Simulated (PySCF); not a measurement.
# Ionisation energy of Es⁵⁴⁺ by level of theory

Es⁵⁴⁺ [Kr] 4d9 (2D) → Es⁵⁵⁺ [Kr] 4d8 (3F), as a difference of total energies. Computed with PySCF 2.14 in an even-tempered Gaussian basis (18 s from 7.4 bohr⁻², ratio 2.5; 14 p from 9.7 bohr⁻², ratio 2.5; 8 d from 9.7 bohr⁻², ratio 2.5; 4 f from 47 bohr⁻², ratio 2.7; 3 g from 71 bohr⁻², ratio 2.7), with the spin-free X2C one-electron Hamiltonian (Gaussian nucleus). Correlated levels: outer shells: [Ar] 3d10 frozen; virtual orbitals above 40 to 60 times the deepest correlated orbital energy dropped. The calculations carry no spin-orbit coupling.

| method | ionisation energy (eV) |
| --- | --- |
| UHF | 3401.8 |
| B2PLYP | 3402.8 |
| M06 | 3403.9 |
| MP2 (outer shells) | 3402.4 |
| SCS-MP2 (outer shells) | 3402.3 |

Spin-orbit coupling is strong in these open shells (close to jj coupling). The scalar numbers leave it out and a first-order estimate fails, so it can dominate the gap to the real levels.

Breit and QED terms and the two-electron picture change are absent.

For comparison: 3370 ± 5 eV (theoretical estimate listed by NIST; NIST Atomic Spectra Database, ionization energies).
